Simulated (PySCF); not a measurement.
C₄H₆OSe, SMILES C(OC=C=C)[SeH]. Atoms are numbered in the order given.

```xyz
12

C      3.9609     0.2937    -0.1853
C      2.7202    -0.0986    -0.3242
C      1.4858    -0.5299    -0.4514
O      0.5393     0.1301    -1.1907
C     -0.7749    -0.3045    -1.0485
Se    -1.6192     0.0877     0.7135
H      4.7411     0.0065    -0.9021
H      4.2730     0.9309     0.6520
H      1.1621    -1.4644     0.0250
H     -0.8710    -1.4000    -1.1510
H     -1.3616     0.1897    -1.8308
H     -1.5564     1.5505     0.5300
```

Geometry: B3LYP-D3(BJ)/def2-SVP. The structure was generated by enumeration, and PubChem lists no compound with its InChIKey, so it may never have been made. The values are those of a single conformer.

Calculation: r2SCAN/def2-TZVP run with PySCF.

ESP charges are fitted to the potential on shells at 1.4 to 2.0 van der Waals radii. Atomic charges (e):

```tsv
atom	IAO	ESP fit	Mulliken	meta-Löwdin
C1	-0.33	-0.52	-0.28	-0.27
C2	-0.03	0.16	0.01	-0.03
C3	0.00	-0.38	0.00	0.03
O4	-0.31	0.00	-0.23	-0.31
C5	-0.15	-0.27	-0.08	-0.08
Se6	-0.05	-0.23	-0.18	-0.08
H7	0.17	0.22	0.13	0.14
H8	0.17	0.22	0.14	0.14
H9	0.15	0.25	0.11	0.13
H10	0.14	0.21	0.11	0.11
H11	0.18	0.15	0.15	0.14
H12	0.06	0.17	0.11	0.07
```

Computed Mayer and Wiberg (Löwdin basis) orders of the bonds:
| bond | Mayer | Wiberg |
|---|---|---|
| C1–C2 | 1.96 | 2.20 |
| C2–C3 | 1.93 | 2.03 |
| C3–O4 | 1.06 | 1.53 |
| O4–C5 | 0.99 | 1.54 |
| C5–Se6 | 1.04 | 1.46 |
| C1–H7 | 0.92 | 0.87 |
| C1–H8 | 0.94 | 0.87 |
| C3–H9 | 0.89 | 0.82 |
| C5–H10 | 0.95 | 0.89 |
| C5–H11 | 0.96 | 0.90 |
| Se6–H12 | 0.97 | 1.04 |
